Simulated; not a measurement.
Computed order of ionisation of bromine. At each step one electron was removed from each of the four highest sub-shells of the ion before, moves of one valence electron (up to charge 6) and the configuration listed by NIST were tried, and the lowest configuration was kept. Code: a radial shooting solver on a logarithmic mesh with Libxc functionals. Model: Dirac Kohn-Sham, PBE, spin-unpolarised, spherical densities, finite nucleus; Fermi nuclear charge, rms radius of each element as measured or else 0.836 A^(1/3) + 0.57 fm. Sub-shells are occupied by j as written (lower j first in brackets).

Br: lowest configuration found [Ar] 3d10 4s2 4p(1/2: 2, 3/2: 3); NIST configuration same; IE (eV) 12.346; NIST IE (eV) 11.814; kind exp.
Br+: lowest configuration found [Ar] 3d10 4s2 4p(1/2: 2, 3/2: 2); NIST configuration same; margin to the next tried (eV) 0.569; IE (eV) 22.499; NIST IE (eV) 21.591; kind exp.
Br2+: lowest configuration found [Ar] 3d10 4s2 4p(1/2: 2, 3/2: 1); NIST configuration same; margin to the next tried (eV) 0.647; IE (eV) 33.664; NIST IE (eV) 34.87; kind exp.
Br3+: lowest configuration found [Ar] 3d10 4s2 4p(1/2: 2, 3/2: 0); NIST configuration same; margin to the next tried (eV) 0.730; IE (eV) 46.462; NIST IE (eV) 47.78; kind exp.
Br4+: lowest configuration found [Ar] 3d10 4s2 4p(1/2: 1, 3/2: 0); NIST configuration same; margin to the next tried (eV) 14.498; IE (eV) 59.294; NIST IE (eV) 59.60; kind exp.
Br5+: lowest configuration found [Ar] 3d10 4s2; NIST configuration same; margin to the next tried (eV) 15.148; IE (eV) 88.488; NIST IE (eV) 87.39; kind exp.
Br6+: lowest configuration found [Ar] 3d10 4s1; NIST configuration same; margin to the next tried (eV) 15.838; IE (eV) 103.78; NIST IE (eV) 103.0; kind semi-emp.
Br7+: lowest configuration found [Ar] 3d10; NIST configuration same; margin to the next tried (eV) 68.434; IE (eV) 192.55; NIST IE (eV) 192.6; kind exp.
Br8+: lowest configuration found [Ar] 3d(3/2: 4, 5/2: 5); NIST configuration same; margin to the next tried (eV) 1.187; IE (eV) 228.08; NIST IE (eV) 224; kind theory
Br9+: lowest configuration found [Ar] 3d(3/2: 4, 5/2: 4); NIST configuration same; margin to the next tried (eV) 1.256; IE (eV) 265.50; NIST IE (eV) 261; kind theory
Br10+: lowest configuration found [Ar] 3d(3/2: 4, 5/2: 3); NIST configuration same; margin to the next tried (eV) 1.328; IE (eV) 304.73; NIST IE (eV) 301; kind theory
Br11+: lowest configuration found [Ar] 3d(3/2: 4, 5/2: 2); NIST configuration same; margin to the next tried (eV) 1.404; IE (eV) 345.71; NIST IE (eV) 338; kind theory
Br12+: lowest configuration found [Ar] 3d(3/2: 4, 5/2: 1); NIST configuration same; margin to the next tried (eV) 1.482; IE (eV) 388.40; NIST IE (eV) 393; kind theory
Br13+: lowest configuration found [Ar] 3d(3/2: 4, 5/2: 0); NIST configuration same; margin to the next tried (eV) 1.564; IE (eV) 434.39; NIST IE (eV) 436; kind theory

Reference values: NIST Atomic Spectra Database (exp. = measured, semi-emp. = semi-empirical, theory = theoretical value adopted there). Spin polarisation and multiplet splitting are left out, so open shells lie too high by an amount that depends on their filling.

Beside tabulated values, note that spin-unpolarised runs miss the spin-polarisation part of the exchange energy of open shells.

Run times: 15 timed runs behind this took 0.07 to 4 s of wall time each (median 0.09 s), on one thread (processor not recorded).
